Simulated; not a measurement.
Consider the substitution at a C–O bond: `CO[Si](O)([SiH3])Br` + `NB(N)O` → `COB(N)N` + `O[Si](O)([SiH3])Br`.

Calculated with an electronic-structure code (gas phase, PBE0-D4/def2-TZVP geometries, no zero-point term in ΔE). CCSD(T)/CBS is the MP2 limit (def2-TZVPP, def2-QZVPP) plus CCSD(T) − MP2 in def2-TZVPP, frozen cores. DFT in def2-TZVPP. B3LYP here is the variant with VWN-RPA as its local correlation; programs differ in this. For Br outer-core shells are correlated without core-valence functions, which leaves a few kJ/mol of doubt a bond. Scalar relativity is left out up to krypton. Each species was taken in one conformer, which may not be the lowest.

```tsv
level	ΔE (kcal/mol)
PBE0-D4	-0.3
ωB97X-V	-0.2
B3LYP	-0.6
CCSD/def2-TZVPP	-0.1
CCSD(T)/def2-TZVPP	-0.1
HF/def2-QZVPP	-0.1
SCS-MP2/def2-QZVPP	0.1
CCSD/CBS(def2)	0.0
```

Task: What does CCSD(T)/CBS give? (Estimate.)

Result: The calculation gave: 0.0 kcal/mol. The listed levels differ from it by -0.3, -0.2, -0.6, -0.1, -0.1, -0.1, 0.1, 0.0 kcal/mol.

Largest T1 diagnostic among the species: 0.011.

CCSD(T)/CBS has its own doubt, a few kJ/mol and more with outer-core shells, so smaller differences from it don't rank the levels.

Wall-clock times of runs on species here: PBE0-D4/def2-TZVP vibrational analysis (3 runs), 1.8 to 1.9 min each. They ran on 2 to 4 threads of Arm Neoverse V2 or Intel Xeon 6975P-C (where recorded). Some shared hosts; development build.
